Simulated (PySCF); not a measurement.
The aim was a calculation of HFI₂Si, singlet, at a GFN2-xTB geometry (all electrons, no relativity) with CASSCF(6,4)/STO-3G (PySCF).

Here is a job for PySCF.
```python
from pyscf import gto, scf, mcscf
import numpy

mol = gto.M(
    atom='''
Si   -0.012505    1.017769    0.309030
F    -0.076578    2.107337   -0.850675
I    -2.004763   -0.375151    0.085157
I     2.020807   -0.284124   -0.051732
H     0.013937    1.726776    1.558099
''',
    basis='sto-3g',
    charge=0,
    spin=0,
    verbose=4,
)

mf = scf.RHF(mol)
mf.kernel()
mc = mcscf.CASSCF(mf, 70, 6)
mc.fix_spin_(ss=0.0)
mc.kernel()
occ = numpy.linalg.eigvalsh(mc.fcisolver.make_rdm1(mc.ci, mc.ncas, mc.nelecas))[::-1]
ss = mc.fcisolver.spin_square(mc.ci, mc.ncas, mc.nelecas)[0]
print('natural occupations', occ.round(4), ' <S^2>', round(ss, 4))
```

It wrote (shortened):

```

******** <class 'pyscf.scf.hf.RHF'> ********
method = RHF
initial guess = minao
damping factor = 0
level_shift factor = 0
DIIS = <class 'pyscf.scf.diis.CDIIS'>
diis_start_cycle = 1
diis_space = 8
diis_damp = 0
SCF conv_tol = 1e-09
SCF conv_tol_grad = None
SCF max_cycles = 50
direct_scf = True
direct_scf_tol = 1e-13
Set gradient conv threshold to 3.16228e-05
Initial guess from minao.
init E= -14041.3184776493
  HOMO = -0.70589653474457  LUMO = -0.270759740690611  gap/eV = 11.84068
cycle= 1 E= -14085.5711036982  delta_E= -44.3  |g|= 0.495  |ddm|= 2.67
  HOMO = -0.269082502629696  LUMO = 0.135233093717951  gap/eV = 11.00199
cycle= 2 E= -14085.710642205  delta_E= -0.14  |g|= 0.132  |ddm|= 1.39
  HOMO = -0.280821033358858  LUMO = 0.21182748604817  gap/eV = 13.40565
cycle= 3 E= -14085.7181639255  delta_E= -0.00752  |g|= 0.026  |ddm|= 0.262
  HOMO = -0.287691225935033  LUMO = 0.214974187195615  gap/eV = 13.67822
cycle= 4 E= -14085.7187766546  delta_E= -0.000613  |g|= 0.00531  |ddm|= 0.091
  HOMO = -0.287130885362448  LUMO = 0.2140799325532  gap/eV = 13.63864
cycle= 5 E= -14085.7188045236  delta_E= -2.79e-05  |g|= 0.00119  |ddm|= 0.0207
  HOMO = -0.287158818674655  LUMO = 0.214373497755866  gap/eV = 13.64739
cycle= 6 E= -14085.7188057882  delta_E= -1.26e-06  |g|= 0.000232  |ddm|= 0.00416
  HOMO = -0.287142248811368  LUMO = 0.214362758836767  gap/eV = 13.64665
cycle= 7 E= -14085.7188058383  delta_E= -5.01e-08  |g|= 4.73e-05  |ddm|= 0.000846
  HOMO = -0.287145338190433  LUMO = 0.214353163918332  gap/eV = 13.64647
cycle= 8 E= -14085.7188058406  delta_E= -2.22e-09  |g|= 1.14e-05  |ddm|= 0.000181
  HOMO = -0.287144980247692  LUMO = 0.21435527832924  gap/eV = 13.64652
cycle= 9 E= -14085.7188058407  delta_E= -9.64e-11  |g|= 2.02e-06  |ddm|= 4.53e-05
  HOMO = -0.287145077203656  LUMO = 0.21435484635473  gap/eV = 13.64651
Extra cycle  E= -14085.7188058406  delta_E= 1.46e-11  |g|= 9.23e-07  |ddm|= 5.74e-06
converged SCF energy = -14085.7188058406
Traceback (most recent call last):
  File "input.py", line 22, in <module>
  File "site-packages/pyscf/mcscf/mc1step.py", line 870, in kernel
  File "site-packages/pyscf/mcscf/casci.py", line 878, in check_sanity
AssertionError
```

Task: Find the mistake and give the fix.

Result: The active space reaches past the basis. The run stops with an error: `AssertionError`. Mend: 4 orbitals.
```diff
 mf.kernel()
-mc = mcscf.CASSCF(mf, 70, 6)
+mc = mcscf.CASSCF(mf, 4, 6)
 mc.fix_spin_(ss=0.0)
```
The mended run converges to -14085.72879 Eh.
